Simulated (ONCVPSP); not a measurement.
## Logarithmic derivatives: americium, ONCV

```json
{
  "Element": "americium",
  "Generator": "ONCVPSP 4.0.1",
  "Type": "optimised norm-conserving Vanderbilt (ONCV)",
  "Functional": "PBE",
  "Relativity": "scalar-relativistic",
  "Frozen core": "[Xe] 4f14 5d10",
  "Valence charge": "17",
  "Reference configuration": "5f7 6s2 6p6 7s1.5 7p0.5",
  "Partial waves": "6s+7s: rc 2.00 bohr, ncon 4, nbas 8, qcut 5.9 1/bohr, 2 projectors; 6p+7p: rc 3.25 bohr, ncon 3, nbas 6, qcut 5 1/bohr, 2 projectors; d scattering state at 0.02 Ha: rc 2.60 bohr, ncon 4, nbas 8, qcut 3.1 1/bohr, 2 projectors, debl 2.2 Ha; 5f: rc 1.20 bohr, ncon 4, nbas 8, qcut 8.1 1/bohr, 2 projectors, debl 2.3 Ha",
  "Local potential": "polynomial inside 1.10 bohr (lpopt 5, dvloc0 -1 Ha)",
  "Core correction": "Teter function, fcfact 2.75, rcfact 1.45"
}
```

In the d channel the program set the typed energies aside and used 0.050, 2.250 Ha.

The phase is arctan(r·R′/R) of the radial function R(r), unwrapped; energies in Ha, scanned from -3 to 5 Ha. A pole is an energy at which the radial function vanishes at the test radius. The pseudo phase is shifted by a multiple of π to meet the all-electron one at the reference energy, and phase errors are pseudo minus all-electron; the curves can meet again beyond the range given. Levels narrower than the energy grid can be missing from the lists of poles.

For each channel, where are the poles, and over which energies does the pseudopotential scatter like the atom?

```json
{"channel": "s", "radius (bohr)": "2.03", "reference energy (Ha)": "-0.16", "poles, all-electron": "-1.40", "poles, pseudo": "-1.40", "unbroken range about the reference energy with phases within 0.05 rad": "the whole range", "phase error 1 Ha above the reference energy (rad)": "-0.001"}
{"channel": "p", "radius (bohr)": "3.29", "reference energy (Ha)": "-0.05", "poles, all-electron": "-0.82, 1.47, 4.91", "poles, pseudo": "-0.82, 1.46, 4.27", "unbroken range about the reference energy with phases within 0.05 rad": "below 2.3", "phase error 1 Ha above the reference energy (rad)": "-0.001"}
{"channel": "d", "radius (bohr)": "2.64", "reference energy (Ha)": "0.05", "poles, all-electron": "0.79, 4.90", "poles, pseudo": "0.79, 4.93", "unbroken range about the reference energy with phases within 0.05 rad": "below 2.5", "phase error 1 Ha above the reference energy (rad)": "-0.001"}
{"channel": "f", "radius (bohr)": "1.22", "reference energy (Ha)": "-0.12", "poles, all-electron": "2.78", "poles, pseudo": "2.78", "unbroken range about the reference energy with phases within 0.05 rad": "the whole range", "phase error 1 Ha above the reference energy (rad)": "-0.000"}
```

Note: ghosts flagged at negative energy: s at -326.8 eV, p at -85.8 eV; GHOST(+) flagged for d at 69.2 eV. A true bound ghost makes a file unfit for plane-wave use.

Phases in the s channel:

| E (Ha) | all-electron | pseudo |
| --- | --- | --- |
| -2.98 | 1.011 | 1.011 |
| -2.54 | 0.412 | 0.412 |
| -2.10 | -1.056 | -1.056 |
| -1.66 | -1.473 | -1.473 |
| -1.22 | -1.618 | -1.618 |
| -0.78 | -1.709 | -1.709 |
| -0.34 | -1.791 | -1.791 |
| 0.10 | -1.890 | -1.890 |
| 0.54 | -2.046 | -2.046 |
| 0.98 | -2.364 | -2.365 |
| 1.42 | -3.101 | -3.108 |
| 1.86 | -3.905 | -3.913 |
| 2.30 | -4.263 | -4.269 |
| 2.74 | -4.425 | -4.430 |
| 3.18 | -4.515 | -4.521 |
| 3.62 | -4.573 | -4.579 |
| 4.06 | -4.615 | -4.622 |
| 4.50 | -4.647 | -4.656 |
| 4.94 | -4.673 | -4.686 |

The phases are scanned on a grid, which can step over a narrow ghost, so a range of agreement may be shorter than given.

Cost: the ONCVPSP run behind this took 7.3 s on one thread (processor not recorded).
